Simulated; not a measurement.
Cartesian coordinates (Å):
```xyz
9

C      1.8838     1.0720     1.2002
C      1.2045     0.3349     0.5357
N      0.3941    -0.4590    -0.1798
Si    -1.3478    -0.3886    -0.0933
H      2.4942     1.7166     1.7805
H      0.8501    -1.1238    -0.7866
H     -1.8224    -1.4184    -1.0426
H     -1.8373     0.9509    -0.4850
H     -1.8190    -0.6847     1.2771
```
Charge +1, spin multiplicity 2.

The numbers are results of an electronic-structure code with frozen-core CCSD(T)/cc-pVTZ // B3LYP-D3(BJ)/def2-TZVP, not measurements. The geometry is that of the parent before the electron was removed.

* **HF energy**: -421.75184 Ha
* **MP2 correlation energy**: -0.58098 Ha

Problem. Estimate the CCSD correlation energy, the (T) correction, the total energy and the T1 diagnostic.

Solution. 
* **CCSD correlation energy**: -0.62834 Ha
* **(T) correction**: -0.02780 Ha
* **CCSD(T) total energy**: -422.40798 Ha
* **T1 diagnostic**: 0.025
